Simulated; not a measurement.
`[NH2][Al]([SiH3])[CH2][SiH3]` + H₂ → `[NH2][AlH][CH2][SiH3]` + SiH₄  (hydrogenolysis of the Al–Si bond)

Calculated with an electronic-structure code (gas phase, PBE0-D4/def2-TZVP geometries, no zero-point term in ΔE). CCSD(T)/CBS is the MP2 limit (def2-TZVPP, def2-QZVPP) plus CCSD(T) − MP2 in def2-TZVPP, frozen cores. This one scheme is used for every species. DFT in def2-TZVPP. Each species was taken in one conformer, which may not be the lowest.

`[NH2][Al]([SiH3])[CH2][SiH3]`:

Cartesian coordinates in Å:
```
N -1.877 0.092 -0.853
Al -0.576 -0.143 0.321
Si -0.845 -1.921 1.987
C 0.984 1.027 0.194
Si 1.647 1.195 -1.538
H -2.729 -0.445 -0.884
H -1.867 0.769 -1.600
H 0.259 -2.922 1.899
H -2.128 -2.666 1.831
H -0.817 -1.380 3.377
H 1.777 0.664 0.857
H 0.699 2.023 0.553
H 0.607 1.780 -2.431
H 2.014 -0.140 -2.089
H 2.853 2.066 -1.624
```

H₂:

Z-matrix (Å, degrees):
```
H
H 1 0.746
```

`[NH2][AlH][CH2][SiH3]`:

Cartesian coordinates in Å:
```
N -1.588 0.860 1.259
Al -1.315 -0.595 0.294
C 0.117 -0.568 -1.033
Si 1.731 0.101 -0.388
H -1.045 1.706 1.198
H -2.300 0.955 1.965
H -2.249 -1.846 0.564
H -0.199 0.061 -1.874
H 0.270 -1.577 -1.429
H 2.818 0.093 -1.407
H 2.201 -0.699 0.778
H 1.558 1.507 0.074
```

SiH₄:

Z-matrix (Å, degrees):
```
Si
H 1 1.485
H 1 1.485 2 109.5
H 1 1.485 2 109.5 3 -120.0
H 1 1.485 2 109.5 3 120.0
```

Task: Is it downhill or uphill in electronic energy at CCSD(T)/CBS, and by how much? (Best estimate.)

Result: the program gave: Downhill: ΔE = -2.6 kcal/mol.

Task: What do these levels give: PBE0-D4, PBE0, CCSD/def2-TZVPP, CCSD(T)/def2-TZVPP, MP2/def2-QZVPP, HF/CBS(def2)? (Estimate.)

Result: the program gave: PBE0-D4 -0.6, PBE0 -1.9, CCSD/def2-TZVPP -4.3, CCSD(T)/def2-TZVPP -3.1, MP2/def2-QZVPP -3.2, HF/CBS(def2) -10.5 kcal/mol.

Largest T1 diagnostic among the species: 0.012.

From PBE to PBE0 (25 % exact exchange), in def2-TZVPP and without D4, ΔE moves by −1.4 kcal/mol. In def2-TZVPP, CCSD(T) changes the Hartree–Fock value by +7.3 kcal/mol (the triples alone add +1.3 kcal/mol) and MP2 changes it by +6.9 kcal/mol. The D4 term adds +2.1 kcal/mol with B3LYP and +1.2 kcal/mol with PBE0; it sums over pairs of atoms, weighted by their polarisabilities, and B3LYP, whose exchange is more repulsive, gets the larger term.

B3LYP here is the variant with VWN-RPA as its local correlation; programs differ in this.

Wall times of runs on species here (2 to 15 atoms): PBE0-D4/def2-TZVPP single point (4 runs), 0.05 to 3.6 s each on 2 to 4 threads, plus one NVIDIA H100 GPU for one of the runs; CCSD(T)/def2-QZVPP single point (2 runs), 0.15 to 12 s each on 2 threads; PBE0-D4/def2-TZVP vibrational analysis (3 runs), 0.15 s to 2.4 min each on 2 to 4 threads; PBE0-D4/def2-TZVP relaxation (4 runs), 0.15 s to 1.9 min each on 2 to 4 threads, plus one NVIDIA H100 GPU for one of the runs. They ran on AMD EPYC 7R13 or virtual AMD Turin (where recorded). Some hosts and some GPUs were shared, so the times are rough. The program was a development build.
